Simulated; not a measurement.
`[NH2][Zr]([NH2])([NH2])[Cl]` + `CBC(C)C` → `[CH3][Zr]([NH2])([NH2])[NH2]` + `CC(C)BCl`  (redistribution)

Program: an electronic-structure code. Geometries: PBE0-D4/def2-TZVP. ΔE: electronic, gas phase. CBS: MP2 limit from def2 TZ/QZ plus the TZ coupled-cluster correction, frozen cores. DFT in def2-TZVPP. HSE06 is defined as in plane-wave codes. Elements past krypton have def2 core potentials. For Zr outer-core shells are correlated without core-valence functions, which leaves a few kJ/mol of doubt a bond. One conformer a species, not always the lowest.

```
             level  ΔE (kcal/mol)  difference from CCSD(T)/CBS
            PBE-D4           29.9                         -0.6
           BLYP-D4           30.4                         -0.1
            B97M-V           32.4                          1.9
           ωB97M-V           30.8                          0.3
           r2SCAN0           32.0                          1.5
             HSE06           31.1                          0.6
           LC-ωPBE           31.7                          1.2
      MP2/def2-SVP           31.2                          0.7
  CCSD(T)/def2-SVP           30.9                          0.4
SCS-MP2/def2-TZVPP           30.4                         -0.1
   CCSD/def2-TZVPP           30.5                          0.0
     HF/def2-QZVPP           34.2                          3.7
    MP2/def2-QZVPP           30.6                          0.1
SCS-MP2/def2-QZVPP           30.7                          0.2
      HF/CBS(def2)           34.2                          3.7
     MP2/CBS(def2)           30.7                          0.2
       CCSD(T)/CBS           30.5                            0
```

Largest T1 diagnostic among the species: 0.016.

Leaving LDA and LC-ωPBE aside and taking each functional with its dispersion term where it has one, the values, not all of them listed here, spread over 2.9 kcal/mol, from revPBE-D4 to BHLYP-D4. In def2-TZVPP, CCSD(T) changes the Hartree–Fock value by −4.1 kcal/mol (the triples alone add −0.4 kcal/mol) and MP2 changes it by −3.8 kcal/mol. From PBE to PBE0 (25 % exact exchange), in def2-TZVPP and without D4, ΔE moves by +1.2 kcal/mol.

CCSD(T)/CBS has its own doubt, a few kJ/mol and more with outer-core shells, so smaller differences from it don't rank the levels.

Wall times of runs on species here (11 to 16 atoms): revPBE-D4/def2-TZVPP single point (4 runs), 2.4 to 9 s each on 2 to 4 threads; PBE-D4/def2-TZVPP single point (4 runs), 3 to 9 s each on 2 to 4 threads; BHLYP-D4/def2-TZVPP single point (4 runs), 3.4 to 15 s each on 2 to 4 threads; wB97M-V/def2-TZVPP single point (4 runs), 13 to 35 s each on 2 to 4 threads; PBE0-D4/def2-TZVP relaxation (4 runs), 47 s to 2.2 min each on 2 to 4 threads, plus one NVIDIA H100 GPU for one of the runs; CCSD(T)/def2-TZVPP single point (4 runs), 18 s to 24 min each on 2 to 4 threads, plus one NVIDIA H100 GPU for one of the runs. They ran on Arm Neoverse V1 or Arm Neoverse V2 (where recorded). Some hosts and some GPUs were shared with other jobs. The program was a development build.
